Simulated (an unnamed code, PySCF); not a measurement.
methoxy(methylsulfanyl)methane (C3H8OS), SMILES COCSC. Atoms are numbered in the order given.

```xyz
13

C      1.5844    -0.8475     0.2117
O      1.6146     0.5116     0.5690
C      0.3669     1.0589     0.8417
S     -0.8295     1.1215    -0.5563
C     -1.8501    -0.3441    -0.2233
H      1.0740    -1.4624     0.9822
H      1.0710    -0.9962    -0.7570
H      2.6254    -1.1861     0.1188
H      0.5430     2.1040     1.1350
H     -0.1451     0.5290     1.6734
H     -2.2616    -0.3160     0.7977
H     -1.3024    -1.2863    -0.3764
H     -2.6892    -0.3087    -0.9333
```
Charge 0, spin multiplicity 1.

The structure is a stationary point at r2SCAN-D4/def2-SVP. The values are those of a single conformer.

Two levels are set side by side: PBE-D3(BJ)/def2-SVP (unnamed code) and r2SCAN-D4/def2-SVP (unnamed code). Each level has its own optimised geometry; the coordinates shown are those of the second. Frequencies come from the Hessian of PySCF at each geometry. Differences are taken from unrounded values.

| quantity | r2SCAN-D4 |
|---|---|
| mean bond length (Å) | 1.273 |
| bond C1–O2 (Å) | 1.406 |
| bond O2–C3 (Å) | 1.390 |
| bond C3–S4 (Å) | 1.841 |
| bond S4–C5 (Å) | 1.817 |
| bond C1–H6 (Å) | 1.110 |
| bond C1–H7 (Å) | 1.106 |
| bond C1–H8 (Å) | 1.099 |
| bond C3–H9 (Å) | 1.100 |
| bond C3–H10 (Å) | 1.111 |
| bond C5–H11 (Å) | 1.101 |
| bond C5–H12 (Å) | 1.101 |
| bond C5–H13 (Å) | 1.100 |
| highest harmonic wavenumber (cm⁻¹) | 3159 |
| mean harmonic wavenumber (cm⁻¹) | 1446 |
| zero-point energy (kcal/mol) | 68.20 |

### Question
What does PBE-D3(BJ) give, and how far is it from r2SCAN-D4? (An estimate is asked for; the answer gives what the named calculation found.)

### Answer

```json
[
 {"quantity": "mean bond length (Å)", "PBE-D3(BJ)": "1.281", "PBE-D3(BJ) minus r2SCAN-D4": "0.008"},
 {"quantity": "bond C1–O2 (Å)", "PBE-D3(BJ)": "1.411", "PBE-D3(BJ) minus r2SCAN-D4": "0.005"},
 {"quantity": "bond O2–C3 (Å)", "PBE-D3(BJ)": "1.395", "PBE-D3(BJ) minus r2SCAN-D4": "0.005"},
 {"quantity": "bond C3–S4 (Å)", "PBE-D3(BJ)": "1.851", "PBE-D3(BJ) minus r2SCAN-D4": "0.009"},
 {"quantity": "bond S4–C5 (Å)", "PBE-D3(BJ)": "1.824", "PBE-D3(BJ) minus r2SCAN-D4": "0.007"},
 {"quantity": "bond C1–H6 (Å)", "PBE-D3(BJ)": "1.118", "PBE-D3(BJ) minus r2SCAN-D4": "0.008"},
 {"quantity": "bond C1–H7 (Å)", "PBE-D3(BJ)": "1.115", "PBE-D3(BJ) minus r2SCAN-D4": "0.008"},
 {"quantity": "bond C1–H8 (Å)", "PBE-D3(BJ)": "1.107", "PBE-D3(BJ) minus r2SCAN-D4": "0.008"},
 {"quantity": "bond C3–H9 (Å)", "PBE-D3(BJ)": "1.107", "PBE-D3(BJ) minus r2SCAN-D4": "0.008"},
 {"quantity": "bond C3–H10 (Å)", "PBE-D3(BJ)": "1.119", "PBE-D3(BJ) minus r2SCAN-D4": "0.008"},
 {"quantity": "bond C5–H11 (Å)", "PBE-D3(BJ)": "1.109", "PBE-D3(BJ) minus r2SCAN-D4": "0.008"},
 {"quantity": "bond C5–H12 (Å)", "PBE-D3(BJ)": "1.108", "PBE-D3(BJ) minus r2SCAN-D4": "0.008"},
 {"quantity": "bond C5–H13 (Å)", "PBE-D3(BJ)": "1.107", "PBE-D3(BJ) minus r2SCAN-D4": "0.008"},
 {"quantity": "highest harmonic wavenumber (cm⁻¹)", "PBE-D3(BJ)": "3086", "PBE-D3(BJ) minus r2SCAN-D4": "-73"},
 {"quantity": "mean harmonic wavenumber (cm⁻¹)", "PBE-D3(BJ)": "1406", "PBE-D3(BJ) minus r2SCAN-D4": "-40"},
 {"quantity": "zero-point energy (kcal/mol)", "PBE-D3(BJ)": "66.31", "PBE-D3(BJ) minus r2SCAN-D4": "-1.89"}
]
```
